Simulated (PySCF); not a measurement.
Species: C6H8S.
Atom-mapped SMILES: `[CH:1]#[C:2][C@@H:3]1[CH2:4][CH2:5][S:6][CH2:7]1`

Cartesian coordinates in Å at the PBE0-D3(BJ)/def2-SVP level; atoms count from 1:
```
atom  x, y, z in Å
C1     2.8392    0.2469   -1.1860
C2     1.7899    0.2007   -0.5827
C3     0.5152    0.1564    0.1222
C4    -0.3914   -1.0065   -0.3015
C5    -1.7171   -0.8007    0.4138
S6    -2.0126    1.0089    0.4582
C7    -0.3214    1.4247   -0.0868
H8     3.7739    0.2846   -1.7136
H9     0.7178    0.0558    1.2040
H10    0.0586   -1.9808   -0.0580
H11   -0.5314   -0.9672   -1.3935
H12   -1.6824   -1.1838    1.4453
H13   -2.5514   -1.2930   -0.1056
H14    0.0594    2.2710    0.5016
H15   -0.3204    1.7118   -1.1495
```

NICS is the negative of the GIAO shielding at a point without a nucleus: at the ring centre (0) and 1 Å above and below it (1); zz is the component along the ring normal. Level: GIAO PBE0/pcSseg-1 (PySCF, non-relativistic, gas phase) on the PBE0-D3(BJ)/def2-SVP geometry, one conformer.

Ring bond lengths (Å), with Mayer bond orders in brackets: C3–C4 1.534 (0.99), C4–C5 1.520 (1.03), C5–S6 1.834 (0.98), S6–C7 1.825 (1.00), C7–C3 1.534 (0.99).

Question: Give the NICS values of each ring in ppm.

Answer: 
```csv
ring,type,NICS(0),"NICS(1), two faces","NICS(1)zz, two faces",rms pucker (Å),"centre to ring atoms, mean (Å)"
C3–C4–C5–S6–C7,5-membered ring with S; formal bonds all single,-9.4,-4.7 / -5.2,-3.8 / -4.7,0.20,1.37
```

Question: What do they say, and how far can they be read as aromaticity?

Answer: 
- C3–C4–C5–S6–C7: mean NICS(1)zz -4.3 ppm, shielded. C3, C4, C5, C7 have four or more neighbours, and the NICS criterion for π rings isn't applied.

Question: What field does 1 T along the ring normal induce along that normal at the first NICS(1) probe listed for ring C3–C4–C5–S6–C7, 1 Å off the ring?

Answer: NICSzz × B0 = -3.8 ppm × 1 T = -4 μT, against the applied field.

Question: Give the inner angles of the rings and the Hirshfeld charges of the ring atoms.

Answer: 
- C3–C4–C5–S6–C7: C3 105.5° (-0.012 e), C4 106.4° (-0.064 e), C5 106.6° (-0.071 e), S6 93.9° (-0.026 e), C7 106.0° (-0.070 e); sum 518.4° against 540° for a flat convex ring.

Question: How do the values depend on the level or the medium?

Answer: 
```
                level  NICS(0), C3–C4–C5–S6–C7  mean NICS(1)zz, C3–C4–C5–S6–C7
   PBE0/pcSseg-1, gas                     -9.4                            -4.3
wB97X-D/pcSseg-1, gas                     -9.3                            -4.0
```

The geometry is the same throughout.

On one thread, Arm Neoverse V1 (shared host), this took 19 s of wall time. This is the whole shielding run at PBE0/pcSseg-1, SCF included.
